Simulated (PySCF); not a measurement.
A survey of ¹⁹F NMR shifts

How the numbers were obtained: GFN2-xTB geometry, σ from GIAO-PBE0/pcSseg-1, in PySCF (non-relativistic Hamiltonian, gas phase, equivalent nuclei averaged, single conformer).

Shieldings were converted by a linear fit to measured shifts: ¹⁹F (scatter 6.0 ppm rms, 7.0 ppm with the 5 outliers that the fit left out vs CFCl3, solution or neat liquid, with a term for F on sp3 carbon). A few per cent of atoms miss by over 2 rms, more outside the fitted compound classes.

(1) Give the ¹⁹F shifts of `FC[SiH2][C@H](CF)C(Cl)Cl`.

(2) Match the shifts -81.0, -207.0, -219.5, -232.4 ppm to `C[SiH2]C1=CC[SiH2][C@@H]1F`, `CN(C)[SiH2][C@H](F)CC#N`, `FC1=C(C#CCS)[SiH2]C=C1`, `FC[C@H]([SiH2]CCl)C(Cl)Cl`.

Results:

(1) 
| compound | environment | δ (ppm) |
| --- | --- | --- |
| [F:1][CH2:2][SiH2:3][C@H:4]([CH2:5][F:6])[CH:7]([Cl:8])[Cl:9] | F6: fluorine on an sp3 carbon | -229.6 |
| [F:1][CH2:2][SiH2:3][C@H:4]([CH2:5][F:6])[CH:7]([Cl:8])[Cl:9] | F1: fluorine on an sp3 carbon | -267.1 |

(2) -81.0: FC1=C(C#CCS)[SiH2]C=C1 (vinylic fluorine); -207.0: C[SiH2]C1=CC[SiH2][C@@H]1F (fluorine on an sp3 carbon); -219.5: CN(C)[SiH2][C@H](F)CC#N (fluorine on an sp3 carbon); -232.4: FC[C@H]([SiH2]CCl)C(Cl)Cl (fluorine on an sp3 carbon).

Timing: 5 timed runs behind this (PBE0/pcSseg-1 NMR shielding; inputs of 17 to 20 atoms) took 46 s to 1.8 min of wall time each (median 76 s), on one thread of Arm Neoverse N1 or Arm Neoverse V1. The hosts were shared, so the times are rough.
